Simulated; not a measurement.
Results at the PBE0-D4/def2-TZVP geometry: HOMO–LUMO gap (ωB97M-V/def2-TZVPP) 9.54 eV; size of the dipole moment (PBE/def2-TZVPP) 2.23 D; HOMO–LUMO gap (PBE/def2-TZVPP) 3.72 eV.

Each molecule was computed in one conformer, which needn't be the lowest.

Q: Which molecule gave them?
A. `[SnH3][SiH]1CO1`
B. `C=[C](Br)[AlH][CH3]`
C. `CNC([SiH3])S`
D. `CC/C=[CH]/[AlH2]`

A: B. The others give `CNC([SiH3])S`: 10.82, 1.32, 4.51; `[SnH3][SiH]1CO1`: 10.36, 1.51, 4.51; `CC/C=[CH]/[AlH2]`: 10.06, 1.70, 4.32.

Wall time of a run on species here: PBE0-D4/def2-TZVP vibrational analysis, 97 s. It ran on 4 threads of Intel Xeon Platinum 8488C. Shared host; development build.
